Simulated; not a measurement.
The numbers below are computed, except where a source is named.
All-electron atom: Er in [Xe] 4f10 5d2 6s2 (not the ground configuration). Level of theory: scalar-relativistic Kohn-Sham, r2SCAN, spin-unpolarised, spherical densities, finite nucleus; meta-GGA in the generalised Kohn-Sham scheme; Fermi nuclear charge, rms radius 5.2516 fm (a radial shooting solver on a logarithmic mesh with Libxc functionals).

Normalised radial functions P(r) = r R(r), r in bohr:

r	4p	4f
0.001178	0.0043	0.0000
0.001371	0.0056	0.0000
0.001596	0.0072	0.0000
0.001858	0.0093	0.0000
0.00218	0.0122	0.0000
0.002538	0.0158	0.0000
0.002955	0.0204	0.0000
0.00344	0.0263	0.0000
0.004005	0.0339	0.0000
0.0047	0.0442	0.0000
0.005471	0.0567	0.0000
0.00637	0.0725	0.0000
0.007415	0.0924	0.0000
0.008702	0.1185	0.0000
0.01013	0.1493	0.0000
0.01179	0.1866	0.0001
0.01373	0.2311	0.0002
0.01598	0.2830	0.0003
0.01876	0.3451	0.0005
0.02184	0.4096	0.0008
0.02542	0.4765	0.0014
0.02959	0.5404	0.0024
0.03473	0.5962	0.0042
0.04043	0.6273	0.0070
0.04707	0.6244	0.0116
0.05479	0.5737	0.0189
0.06379	0.4630	0.0302
0.07485	0.2746	0.0488
0.08714	0.0315	0.0752
0.1014	-0.2546	0.1136
0.1181	-0.5457	0.1674
0.1386	-0.7966	0.2445
0.1613	-0.9157	0.3397
0.1878	-0.8611	0.4566
0.2187	-0.6050	0.5923
0.2546	-0.1660	0.7395
0.2987	0.4153	0.8944
0.3478	0.9629	1.0256
0.4049	1.3817	1.1250
0.4713	1.5823	1.1766
0.5531	1.5337	1.1699
0.6439	1.2932	1.1081
0.7496	0.9584	1.0028
0.8727	0.6241	0.8688
1.016	0.3557	0.7214
1.192	0.1692	0.5668
1.388	0.0714	0.4310
1.616	0.0254	0.3129
1.881	0.0074	0.2161
2.207	0.0016	0.1382
2.57	0.0003	0.0850
2.992	0.0000	0.0492
3.483	0.0000	0.0269
4.054	0.0000	0.0137
4.758	0.0000	0.0061
5.539	0.0000	0.0026
6.448	0.0000	0.0010
7.507	0.0000	0.0003
8.809	0.0000	0.0001
10.26	0.0000	0.0000
11.94	0.0000	0.0000

4p: eigenvalue -336.74 eV, 2 radial nodes at r = 0.0887, 0.267 bohr, <r> = 0.537 bohr, 90 % of the charge inside 0.780 bohr. 4f: eigenvalue -16.529 eV, 0 radial nodes, <r> = 0.737 bohr, 90 % of the charge inside 1.24 bohr.

Timing: the calculation behind this took 0.13 s of wall time on one thread (processor not recorded).
